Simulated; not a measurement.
Results of a calculation; reference values are marked as such.
Spin polarisation of the 6p4 shell in Fr3+. Start: [Hg] 6p(up 2, down 2); electrons of 6p are moved from spin down to spin up, other shells keep equal spins. Level of theory: non-relativistic Kohn-Sham, PBEsol, spin-polarised, spherical densities, point nucleus (a radial shooting solver on a logarithmic mesh with Libxc functionals).

moment (Bohr magnetons)  E - E(0) (eV)  e(6p up) (eV)  e(6p down) (eV)  6s down minus up (eV)  5d down minus up (eV)  5p down minus up (eV)
0                                0.000        -36.295          -36.295                  0.000                  0.000                  0.000
0.5                             -0.048        -36.482          -36.096                  0.373                  0.070                  0.045
1                               -0.193        -36.656          -35.882                  0.748                  0.140                  0.089
1.5                             -0.436        -36.820          -35.652                  1.128                  0.211                  0.134
2                               -0.778        -36.973          -35.404                  1.514                  0.282                  0.179

At moment 2 the spin-polarisation energy is -0.778 eV and the 6p exchange splitting 1.568 eV, that is 0.784 eV per Bohr magneton; E = -I m^2/4 would give I = 0.778 eV.

Time and hardware: 5 timed runs behind this took 0.22 to 0.24 s of wall time each (median 0.24 s), on one thread (processor not recorded).
